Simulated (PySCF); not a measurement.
Cartesian coordinates in Å; atom numbers follow the order of the lines, from 1:
```xyz
17

C    -3.2508    0.4079    0.1642
C    -1.9280    0.4969    0.0653
C    -0.8152    0.7450    1.0559
C     0.1202   -0.0044    0.0890
O     1.3796    0.5646   -0.0734
Ge    2.5758   -0.2076   -1.1524
C    -0.9368    0.1841   -1.0314
H    -3.7633    0.6117    1.1086
H    -3.8669    0.1289   -0.6952
H    -0.5214    1.8080    1.0828
H    -0.9240    0.3730    2.0855
H     0.1882   -1.0742    0.3705
H     3.8613    0.6001   -0.9470
H     2.7395   -1.6820   -0.7283
H     2.0823   -0.1291   -2.6114
H    -0.6900    1.0829   -1.6222
H    -1.1529   -0.6524   -1.7136
```

Geometry: PBE0-D3(BJ)/def2-SVP; GIAO absolute shieldings from PySCF 2.14, gas phase, non-relativistic, averaged over equivalent atoms.

At PBE/pcSseg-1 (193 basis functions, 33 s wall time on 1 thread of an Arm Neoverse V2, shared host):
| atoms | σ (ppm) |
| --- | --- |
| C2 | 33.3 |
| C1 | 68.2 |
| C4 | 108.1 |
| C3/C7 | 132.9 |
| O5 | 263.6 |
| Ge6 | 1354.7 |
| H8/H9 | 26.02 |
| H13/H14/H15 | 26.12 |
| H12 | 27.19 |
| H11/H17 | 28.33 |
| H10/H16 | 28.55 |

Question: Predict the values at PBE0/pcSseg-1 on the same geometry.

Answer: 
```json
{"atoms": "C2", "σ at PBE0/pcSseg-1": "36.3", "change": "+3.0"}
{"atoms": "C1", "σ at PBE0/pcSseg-1": "70.4", "change": "+2.2"}
{"atoms": "C4", "σ at PBE0/pcSseg-1": "115.9", "change": "+7.8"}
{"atoms": "C3/C7", "σ at PBE0/pcSseg-1": "139.0", "change": "+6.1"}
{"atoms": "O5", "σ at PBE0/pcSseg-1": "283.1", "change": "+19.5"}
{"atoms": "Ge6", "σ at PBE0/pcSseg-1": "1417.1", "change": "+62.4"}
{"atoms": "H8/H9", "σ at PBE0/pcSseg-1": "26.03", "change": "+0.01"}
{"atoms": "H13/H14/H15", "σ at PBE0/pcSseg-1": "26.37", "change": "+0.25"}
{"atoms": "H12", "σ at PBE0/pcSseg-1": "27.43", "change": "+0.24"}
{"atoms": "H11/H17", "σ at PBE0/pcSseg-1": "28.48", "change": "+0.15"}
{"atoms": "H10/H16", "σ at PBE0/pcSseg-1": "28.63", "change": "+0.08"}
```

The largest change is at Ge6 (germanium bonded to O, 3 H). Cost: 193 basis functions, 26 s wall time on 1 thread of an Arm Neoverse V2, shared host. The order of the carbon signals is the same at both levels.

Relativistic effects, spin–orbit coupling among them, are left out; they matter for Ge and for the light atoms bonded to it.
